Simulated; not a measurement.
# Molecular dynamics of BF2H5SSi

Input:

```yaml
crystal:
  periodic: [false, false, false]
  atoms:
    - { symbol: B, position_ang: [-0.8724, -0.1611, -0.4132] }
    - { symbol: Si, position_ang: [1.3588, -0.4817, -0.0575] }
    - { symbol: F, position_ang: [-1.3996, -1.3782, -0.5419] }
    - { symbol: F, position_ang: [-0.9341, 0.6431, -1.4824] }
    - { symbol: H, position_ang: [-0.257, 0.1921, 0.6163] }
    - { symbol: S, position_ang: [-1.7742, 0.8674, 1.3189] }
    - { symbol: H, position_ang: [2.0399, 0.7281, -0.5004] }
    - { symbol: H, position_ang: [1.4833, -1.5586, -1.0308] }
    - { symbol: H, position_ang: [1.82, -0.9188, 1.2551] }
    - { symbol: H, position_ang: [-1.4646, 2.0677, 0.8358] }
magnetization:
  spin_polarized: true
basis:
  gaussian: { orbitals: STO-3G }
hamiltonian:
  xc: lda
md:
  timestep: 0.5
  n_steps: 150
  ensemble: nve
  temperature: 1000.0
  initial_velocities: maxwell_boltzmann
  seed: 489704
```

Launched with:

```bash
$ dft run input.yaml --threads 1 --pin off --max-ram 2048MiB --backend cpu --events-out ev --progress --plain --runs-dir out
```

It starts from a rough guess of a transition structure, not a stationary point.

Output, in part (one step line in 6, the closing report, with atoms numbered from 0):

```
md step     0: t =     0.00 fs  T =  1000.0 K  F+E_penalty+E_count = -24491.12762886 eV  E_kin = 1.034080 eV  conserved = -24490.09354886 eV  (25 SCF iters)
md step     6: t =     3.00 fs  T =   641.4 K  F+E_penalty+E_count = -24490.75319673 eV  E_kin = 0.663237 eV  conserved = -24490.08995975 eV  (28 SCF iters)
md step    12: t =     6.00 fs  T =   980.7 K  F+E_penalty+E_count = -24491.10652041 eV  E_kin = 1.014156 eV  conserved = -24490.09236396 eV  (27 SCF iters)
md step    18: t =     9.00 fs  T =  1075.5 K  F+E_penalty+E_count = -24491.20204943 eV  E_kin = 1.112177 eV  conserved = -24490.08987236 eV  (26 SCF iters)
md step    24: t =    12.00 fs  T =  1686.3 K  F+E_penalty+E_count = -24491.83794614 eV  E_kin = 1.743812 eV  conserved = -24490.09413422 eV  (26 SCF iters)
md step    30: t =    15.00 fs  T =  1672.1 K  F+E_penalty+E_count = -24491.81768758 eV  E_kin = 1.729060 eV  conserved = -24490.08862800 eV  (26 SCF iters)
md step    36: t =    18.00 fs  T =  1903.2 K  F+E_penalty+E_count = -24492.06327166 eV  E_kin = 1.968033 eV  conserved = -24490.09523856 eV  (27 SCF iters)
md step    42: t =    21.00 fs  T =  1358.4 K  F+E_penalty+E_count = -24491.49532742 eV  E_kin = 1.404700 eV  conserved = -24490.09062759 eV  (27 SCF iters)
md step    48: t =    24.00 fs  T =  1548.3 K  F+E_penalty+E_count = -24491.69416643 eV  E_kin = 1.601033 eV  conserved = -24490.09313308 eV  (27 SCF iters)
md step    54: t =    27.00 fs  T =  1545.5 K  F+E_penalty+E_count = -24491.68760421 eV  E_kin = 1.598169 eV  conserved = -24490.08943556 eV  (27 SCF iters)
md step    60: t =    30.00 fs  T =  1777.4 K  F+E_penalty+E_count = -24491.93327583 eV  E_kin = 1.838011 eV  conserved = -24490.09526518 eV  (26 SCF iters)
md step    66: t =    33.00 fs  T =  1483.2 K  F+E_penalty+E_count = -24491.62518743 eV  E_kin = 1.533739 eV  conserved = -24490.09144810 eV  (27 SCF iters)
md step    72: t =    36.00 fs  T =  1468.0 K  F+E_penalty+E_count = -24491.61034066 eV  E_kin = 1.518057 eV  conserved = -24490.09228400 eV  (27 SCF iters)
md step    78: t =    39.00 fs  T =  1293.9 K  F+E_penalty+E_count = -24491.42752207 eV  E_kin = 1.337947 eV  conserved = -24490.08957470 eV  (26 SCF iters)
md step    84: t =    42.00 fs  T =  1654.7 K  F+E_penalty+E_count = -24491.80650525 eV  E_kin = 1.711127 eV  conserved = -24490.09537866 eV  (26 SCF iters)
md step    90: t =    45.00 fs  T =  1594.4 K  F+E_penalty+E_count = -24491.74035426 eV  E_kin = 1.648771 eV  conserved = -24490.09158346 eV  (26 SCF iters)
md step    96: t =    48.00 fs  T =  1770.7 K  F+E_penalty+E_count = -24491.92380586 eV  E_kin = 1.831009 eV  conserved = -24490.09279664 eV  (27 SCF iters)
md step   102: t =    51.00 fs  T =  1560.1 K  F+E_penalty+E_count = -24491.70332497 eV  E_kin = 1.613312 eV  conserved = -24490.09001284 eV  (27 SCF iters)
md step   108: t =    54.00 fs  T =  1517.4 K  F+E_penalty+E_count = -24491.66342074 eV  E_kin = 1.569062 eV  conserved = -24490.09435924 eV  (26 SCF iters)
md step   114: t =    57.00 fs  T =  1209.2 K  F+E_penalty+E_count = -24491.34188532 eV  E_kin = 1.250446 eV  conserved = -24490.09143960 eV  (25 SCF iters)
md step   120: t =    60.00 fs  T =  1455.7 K  F+E_penalty+E_count = -24491.59785489 eV  E_kin = 1.505306 eV  conserved = -24490.09254886 eV  (27 SCF iters)
md step   126: t =    63.00 fs  T =  1587.4 K  F+E_penalty+E_count = -24491.73186780 eV  E_kin = 1.641472 eV  conserved = -24490.09039550 eV  (25 SCF iters)
md step   132: t =    66.00 fs  T =  1777.7 K  F+E_penalty+E_count = -24491.93278192 eV  E_kin = 1.838331 eV  conserved = -24490.09445059 eV  (26 SCF iters)
md step   138: t =    69.00 fs  T =  1426.7 K  F+E_penalty+E_count = -24491.56670273 eV  E_kin = 1.475320 eV  conserved = -24490.09138277 eV  (27 SCF iters)
md step   144: t =    72.00 fs  T =  1466.7 K  F+E_penalty+E_count = -24491.60921761 eV  E_kin = 1.516674 eV  conserved = -24490.09254395 eV  (27 SCF iters)
md step   150: t =    75.00 fs  T =  1393.6 K  F+E_penalty+E_count = -24491.53232202 eV  E_kin = 1.441138 eV  conserved = -24490.09118378 eV  (25 SCF iters)
Total energy: -24491.53234082 eV, -900.0472125682 hartree
Atom 0 at    -0.502827    -0.359716    -0.702322 Å, force    -3.323184    -1.993449    -1.427523 eV/Å
Atom 1 at     1.481769    -0.580557    -0.138758 Å, force    -4.174847     1.325659     0.224307 eV/Å
Atom 2 at    -1.562568    -1.374175    -0.658133 Å, force     3.478958     2.388358     0.614467 eV/Å
Atom 3 at    -1.058681     0.647669    -1.453727 Å, force     1.713553    -0.788758     1.159100 eV/Å
Atom 4 at    -1.891302    -0.049945     0.841763 Å, force    -0.470467    -2.367652    -1.730439 eV/Å
Atom 5 at    -1.786539     1.029164     1.541413 Å, force     0.460322     2.753014     1.681589 eV/Å
Atom 6 at     1.933722     0.722909    -0.414679 Å, force     0.988913     0.872731    -0.148506 eV/Å
Atom 7 at     1.961944    -1.530958    -1.017384 Å, force     1.178374    -1.425819    -0.903408 eV/Å
Atom 8 at     1.509477    -0.837719     1.269912 Å, force     0.405855    -0.364339     0.318371 eV/Å
Atom 9 at    -1.469709     1.783629     0.434145 Å, force    -0.257477    -0.399745     0.212043 eV/Å
Dipole moment:     0.170698    -0.041101    -0.157411 e Å
```

All steps were run. The conserved energy stayed within 0.54 meV per atom of its start (net change 0.24 meV per atom), so the integration is sound. The system heated up, since it started high on the potential surface and ran downhill. A run of 0.075 ps of so small a system gives no equilibrium averages. The orbitals stay closed-shell, which can raise the energy where a bond breaks towards radicals; this wasn't checked here. Limits of this set-up: minimal basis.

The step under study would form B1–S6, Si2–H5 and break B1–Si2, H5–S6. These pairs go: B1–S6 2.21 → 2.93 Å, Si2–H5 1.88 → 3.55 Å, B1–Si2 2.28 → 2.07 Å, H5–S6 1.80 → 1.29 Å. In the last frame they stand as before the step (other bonds may differ from the relaxed reactants and products). Also parted: B1–H5 1.25 → 2.10 Å. It ends as BF2H3Si + H2S. Pairs count as bonded within 1.25 times the sum of covalent radii (0.12 Å more for H–H).

Last frame:

```xyz
10
Properties=species:S:1:pos:R:3
B -0.503 -0.360 -0.702
Si 1.482 -0.581 -0.139
F -1.563 -1.374 -0.658
F -1.059 0.648 -1.454
H -1.891 -0.050 0.842
S -1.786 1.029 1.541
H 1.934 0.723 -0.415
H 1.962 -1.531 -1.017
H 1.510 -0.838 1.270
H -1.470 1.784 0.434
```

Time of the run: 6.3 min on 1 CPU thread of a shared host.
